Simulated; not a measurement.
The numbers below are computed, except where a source is named.
Problem. The mean radii <r> (bohr) of the occupied orbitals of an atom or ion are listed with their occupations. Code: a radial shooting solver on a logarithmic mesh with Libxc functionals. Model: scalar-relativistic Kohn-Sham, PBE, spin-polarised, spherical densities, finite nucleus; Fermi nuclear charge, rms radius of each element as measured or else 0.836 A^(1/3) + 0.57 fm.

orbital  occ.      <r>
1s up       1  0.01143
1s down     1  0.01143
2s up       1  0.04788
2s down     1  0.04788
2p up       3  0.04630
2p down     3  0.04630
3s up       1   0.1229
3s down     1   0.1229
3p up       3   0.1293
3p down     3   0.1292
3d up       5   0.1180
3d down     5   0.1180
4s up       1   0.2479
4s down     1   0.2479
4p up       3   0.2648
4p down     3   0.2650
4d up       5   0.2636

Name the element and its charge. Open shells, if any, are filled with parallel spins first.

Solution. Z = 103, lawrencium, charge +62: Lr62+ in [Kr] 4d5. The 1s radius gives Z: for a bare nucleus <r> = (2 gamma + 1)/(2Z) with gamma = sqrt(1 - (Z/c)^2), 0.01126 bohr for Z = 103, and screening makes it slightly larger (0.01143 here). The occupations add up to 41, and the charge is Z minus that.

Cost: the run behind this took 0.17 s on one thread (processor not recorded).
